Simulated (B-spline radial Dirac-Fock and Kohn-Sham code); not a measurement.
# How the binding energies of Mt⁸⁺ add up

System: the Mt⁸⁺ ion in the configuration [Rn] 5f14 6d1 (predicted ground configuration); nuclear rms radius 6.0196 fm (A = 277).

Input of the calculation (task.json; shells as n, l, electrons):

```json
{"items": [{
  "Z": 109,
  "q": 8,
  "cfg": [[1, 0, 2], [2, 0, 2], [2, 1, 6], [3, 0, 2], [3, 1, 6], [3, 2, 10], [4, 0, 2], [4, 1, 6], [4, 2, 10], [4, 3, 14], [5, 0, 2], [5, 1, 6], [5, 2, 10], [5, 3, 14], [6, 0, 2], [6, 1, 6], [6, 2, 1]],
  "A": 277,
  "rrms": 6.0196,
  "do": ["binding"]
}]}
```

Launch: `python xray_run.py task.json out`

Calculated with a B-spline atomic structure program, using Dirac-Fock energy differences between relaxed states, corrected for Breit and QED terms. Electron correlation is not included. Energies are counted from the vacuum level.

All terms are in eV, carry their sign (relaxation lowers the binding energy) and add up to the binding energy; ⟨r⟩ is the mean radius of the orbital in the initial state.

| subshell | −ε (Koopmans) | relaxation | Gaunt | retardation | QED | binding energy | ⟨r⟩ (bohr) |
| --- | --- | --- | --- | --- | --- | --- | --- |
| K (1s) | 178915.7 | -123.32 | -983.59 | 95.19 | -477.05 | 177426.9 | 0.010 |
| L1 (2s) | 36180.3 | -72.23 | -133.57 | 11.32 | -89.15 | 35896.7 | 0.042 |
| L2 (2p1/2) | 35130.5 | -79.93 | -220.62 | 16.64 | -16.41 | 34830.1 | 0.033 |
| L3 (2p3/2) | 25828.0 | -68.83 | -123.05 | 32.56 | -13.22 | 25655.5 | 0.046 |
| M1 (3s) | 9798.3 | -41.25 | -28.90 | 2.71 | -20.31 | 9710.6 | 0.112 |
| M2 (3p1/2) | 9303.8 | -43.48 | -46.28 | 2.68 | -4.33 | 9212.4 | 0.104 |
| M3 (3p3/2) | 7052.5 | -37.44 | -25.15 | 7.02 | -3.90 | 6993.1 | 0.127 |
| M4 (3d3/2) | 6294.5 | -41.93 | -19.79 | 2.11 | 1.16 | 6236.1 | 0.108 |
| M5 (3d5/2) | 5898.8 | -40.17 | -14.08 | 2.28 | 0.29 | 5847.1 | 0.115 |
| N1 (4s) | 2882.0 | -19.95 | -7.44 | 0.71 | -5.71 | 2849.6 | 0.241 |
| N2 (4p1/2) | 2643.6 | -20.40 | -11.91 | 0.63 | -1.08 | 2610.9 | 0.237 |
| N3 (4p3/2) | 2003.4 | -17.22 | -5.78 | 1.82 | -1.02 | 1981.2 | 0.278 |
| N4 (4d3/2) | 1633.7 | -17.91 | -3.76 | 0.33 | 0.36 | 1612.8 | 0.270 |
| N5 (4d5/2) | 1526.8 | -17.08 | -2.31 | 0.40 | 0.13 | 1507.9 | 0.281 |
| N6 (4f5/2) | 1041.7 | -18.64 | -0.49 | -0.12 | 0.41 | 1022.8 | 0.261 |
| N7 (4f7/2) | 1010.9 | -18.20 | 0.18 | -0.10 | 0.30 | 993.1 | 0.266 |
| O1 (5s) | 823.6 | -7.91 | -1.92 | 0.17 | -1.62 | 812.3 | 0.482 |
| O2 (5p1/2) | 717.6 | -7.68 | -3.02 | 0.13 | -0.26 | 706.7 | 0.492 |
| O3 (5p3/2) | 540.5 | -5.86 | -1.29 | 0.47 | -0.25 | 533.6 | 0.574 |
| O4 (5d3/2) | 384.2 | -5.26 | -0.63 | 0.05 | 0.12 | 378.5 | 0.613 |
| O5 (5d5/2) | 358.1 | -4.81 | -0.29 | 0.07 | 0.06 | 353.1 | 0.638 |
| O6 (5f5/2) | 173.1 | -3.56 | 0.15 | -0.05 | 0.09 | 169.7 | 0.754 |
| O7 (5f7/2) | 167.9 | -3.36 | 0.26 | -0.05 | 0.07 | 164.8 | 0.771 |
| P1 (6s) | 234.3 | -1.41 | -0.43 | 0.03 | -0.40 | 232.1 | 0.996 |
| P2 (6p1/2) | 194.1 | -1.28 | -0.63 | 0.02 | -0.05 | 192.1 | 1.057 |
| P3 (6p3/2) | 154.7 | -0.73 | -0.23 | 0.09 | -0.04 | 153.8 | 1.249 |
| P4,5 (6d) | 107.0 | -0.33 | -0.04 | 0.00 | 0.02 | 106.7 | 1.549 |

For the deepest level, K (1s), the Breit terms make up -0.501 % of the binding energy, QED -0.269 % and orbital relaxation -0.070 %.

Spin-orbit splittings: 2p 9174.7 eV, 3p 2219.3 eV, 3d 389.0 eV, 4p 629.6 eV, 4d 104.8 eV, 4f 29.69 eV, 5p 173.1 eV, 5d 25.37 eV.

Going to the tabulated ground configuration of the next ion removes an electron from P4,5 (6d), computed at 106.7 eV. NIST lists 109 ± 2.2 eV as the ionisation energy of this species (theoretical), +2.30 eV from the computed value. Where a p, d or f shell is open in either ion the computed value averages over both j values and all terms, while the table refers to the lowest levels; that difference holds spin-orbit splitting (largest in heavy or highly charged ions), term energies where several electrons share open shells, and correlation, and it can reach 10 % or more.
